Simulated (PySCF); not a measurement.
Compound: PhCH2CHF2, C₈H₈F₂.
Atom-mapped SMILES: `[F:1][CH:2]([F:3])[CH2:4][c:5]1[cH:6][cH:7][cH:8][cH:9][cH:10]1` (hydrogens: H11 on C2; H12, H13 on C4; H14 on C6; H15 on C7; H16 on C8; H17 on C9; H18 on C10)

The same species was optimised twice, with GFN2-xTB and with PBE0-D3(BJ)/def2-SVP (PySCF), and the same property calculations (PySCF, gas phase) were run on both structures.

```json
{"coordinate": "C2–C4 (Å)", "GFN2-xTB": "1.524", "PBE0-D3(BJ)/def2-SVP": "1.512", "change": "-0.012"}
{"coordinate": "C5–C10 (Å)", "GFN2-xTB": "1.389", "PBE0-D3(BJ)/def2-SVP": "1.400", "change": "+0.011"}
{"coordinate": "C8–C9 (Å)", "GFN2-xTB": "1.384", "PBE0-D3(BJ)/def2-SVP": "1.395", "change": "+0.011"}
{"coordinate": "C6–C7 (Å)", "GFN2-xTB": "1.384", "PBE0-D3(BJ)/def2-SVP": "1.394", "change": "+0.010"}
{"coordinate": "C5–C6 (Å)", "GFN2-xTB": "1.389", "PBE0-D3(BJ)/def2-SVP": "1.399", "change": "+0.010"}
{"coordinate": "C9–C10 (Å)", "GFN2-xTB": "1.384", "PBE0-D3(BJ)/def2-SVP": "1.392", "change": "+0.008"}
{"coordinate": "C7–C8 (Å)", "GFN2-xTB": "1.384", "PBE0-D3(BJ)/def2-SVP": "1.393", "change": "+0.009"}
{"coordinate": "C2–F3 (Å)", "GFN2-xTB": "1.358", "PBE0-D3(BJ)/def2-SVP": "1.353", "change": "-0.005"}
{"coordinate": "C4–C5 (Å)", "GFN2-xTB": "1.505", "PBE0-D3(BJ)/def2-SVP": "1.504", "change": "-0.001"}
{"coordinate": "F1–C2 (Å)", "GFN2-xTB": "1.355", "PBE0-D3(BJ)/def2-SVP": "1.354", "change": "-0.001"}
{"coordinate": "C2–C4–C5 (°)", "GFN2-xTB": "110.4", "PBE0-D3(BJ)/def2-SVP": "113.2", "change": "+2.8"}
{"coordinate": "F1–C2–F3 (°)", "GFN2-xTB": "105.9", "PBE0-D3(BJ)/def2-SVP": "107.4", "change": "+1.5"}
{"coordinate": "F3–C2–C4 (°)", "GFN2-xTB": "110.7", "PBE0-D3(BJ)/def2-SVP": "109.6", "change": "-1.1"}
{"coordinate": "F1–C2–C4 (°)", "GFN2-xTB": "111.2", "PBE0-D3(BJ)/def2-SVP": "110.5", "change": "-0.7"}
{"coordinate": "C6–C5–C10 (°)", "GFN2-xTB": "119.2", "PBE0-D3(BJ)/def2-SVP": "118.6", "change": "-0.6"}
{"coordinate": "C5–C6–C7 (°)", "GFN2-xTB": "120.4", "PBE0-D3(BJ)/def2-SVP": "120.9", "change": "+0.5"}
{"coordinate": "C4–C5–C10 (°)", "GFN2-xTB": "120.3", "PBE0-D3(BJ)/def2-SVP": "120.7", "change": "+0.4"}
{"coordinate": "C5–C10–C9 (°)", "GFN2-xTB": "120.4", "PBE0-D3(BJ)/def2-SVP": "120.6", "change": "+0.2"}
{"coordinate": "F1–C2–C4–C5 (°)", "GFN2-xTB": "68", "PBE0-D3(BJ)/def2-SVP": "66", "change": "-2"}
{"coordinate": "C2–C4–C5–C6 (°)", "GFN2-xTB": "92", "PBE0-D3(BJ)/def2-SVP": "106", "change": "+14"}
```

Rotational constants: A = 3292, B = 740.0, C = 659.1 MHz (GFN2-xTB) against A = 3327, B = 735.0, C = 639.8 MHz (PBE0-D3(BJ)/def2-SVP). Point groups within 0.08 Å: C1 and C1.

On the GFN2-xTB structure: HOMO (eV) -7.40 [PBE0/pcSseg-1]; LUMO (eV) -0.42 [PBE0/pcSseg-1]; dipole (D) 2.14 [PBE0/pcSseg-1]; GIAO shielding of F1/F3 (mean) (ppm) 304.9 [PBE0/pcSseg-1]; GIAO shielding of C2 (ppm) 62.4 [PBE0/pcSseg-1]; GIAO shielding of C4 (ppm) 140.0 [PBE0/pcSseg-1]; GIAO shielding of C5 (ppm) 47.6 [PBE0/pcSseg-1]; GIAO shielding of C6/C10 (mean) (ppm) 51.1 [PBE0/pcSseg-1]; GIAO shielding of C7/C9 (mean) (ppm) 52.4 [PBE0/pcSseg-1]; GIAO shielding of C8 (ppm) 53.8 [PBE0/pcSseg-1].

What do these properties become on the PBE0-D3(BJ)/def2-SVP structure?

```
                                    property          level  on GFN2-xTB  on PBE0-D3(BJ)/def2-SVP  change
                                   HOMO (eV)  PBE0/pcSseg-1        -7.40                    -7.35   +0.05
                                   LUMO (eV)  PBE0/pcSseg-1        -0.42                    -0.48   -0.06
                                  dipole (D)  PBE0/pcSseg-1         2.14                     2.01   -0.13
energy, GFN2-xTB geometry as zero (kcal/mol)  PBE0/pcSseg-1          0.0                     -0.4    -0.4
        GIAO shielding of F1/F3 (mean) (ppm)  PBE0/pcSseg-1        304.9                    306.8    +1.9
                  GIAO shielding of C2 (ppm)  PBE0/pcSseg-1         62.4                     64.3    +1.9
                  GIAO shielding of C4 (ppm)  PBE0/pcSseg-1        140.0                    140.1    +0.1
                  GIAO shielding of C5 (ppm)  PBE0/pcSseg-1         47.6                     46.2    -1.4
       GIAO shielding of C6/C10 (mean) (ppm)  PBE0/pcSseg-1         51.1                     48.2    -2.9
        GIAO shielding of C7/C9 (mean) (ppm)  PBE0/pcSseg-1         52.4                     50.2    -2.2
                  GIAO shielding of C8 (ppm)  PBE0/pcSseg-1         53.8                     51.1    -2.7
```

The heavy atoms differ by 0.113 Å rms after alignment. Among bonds between heavy atoms C2–C4, C5–C10 and C8–C9 change most and about equally (-0.012 to +0.011 Å). Changes are differences of the printed values. Neither structure is proved a minimum here.

Conformer computed: `[F:1][CH:2]([F:3])[CH2:4][c:5]1[cH:6][cH:7][cH:8][cH:9][cH:10]1`: F1–C2–C4–C5 66°, C2–C4–C5–C6 106°.

Wall times with 18 atoms in the input: PBE0/pcSseg-1 NMR shielding (2 runs), 39 to 62 s each; PBE0-D3(BJ)/def2-SVP geometry optimisation, 2.9 min. They ran on one thread (processor not recorded). The times give a sense of scale, and aren't a controlled comparison.
